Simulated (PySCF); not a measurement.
Excitations are Tamm–Dancoff values on a coarser integration grid. The basis has no diffuse functions, so Rydberg states are missing or too high.

Cartesian coordinates (Å):
```xyz
8

B     -0.5975    -0.1379     0.3658
C     -0.9388     0.2192    -1.0435
B      0.4345     0.2732    -0.8686
C      1.0955    -0.0282     0.4129
H     -1.2557    -0.4370     1.2997
H     -1.8241     0.3172    -1.6357
H      1.4803     0.7656     1.0440
H      1.6058    -0.9721     0.5715
```
Charge 0, multiplicity 1.

### Question
Estimate the dipole moment, HOMO–LUMO gap, T1 excitation (TDA), S1 excitation (TDA), HOMO, total energy, vertical ionisation energy (Delta-SCF) and S1–T1 gap (TDA) that TPSSh-D3(BJ)/def2-TZVP // CAM-B3LYP-D3(BJ)/def2-TZVP (PySCF 2.14.0) returns for this input.

### Answer

```json
{
 "dipole_moment": "0.42 D",
 "HOMO–LUMO gap": "6.14 eV",
 "T1 excitation (TDA)": "5.06 eV",
 "S1 excitation (TDA)": "5.45 eV",
 "HOMO": "-7.21 eV",
 "total_energy": "-3492.07 eV",
 "vertical ionisation energy (Delta-SCF)": "10.00 eV",
 "S1–T1 gap (TDA)": "0.39 eV"
}
```
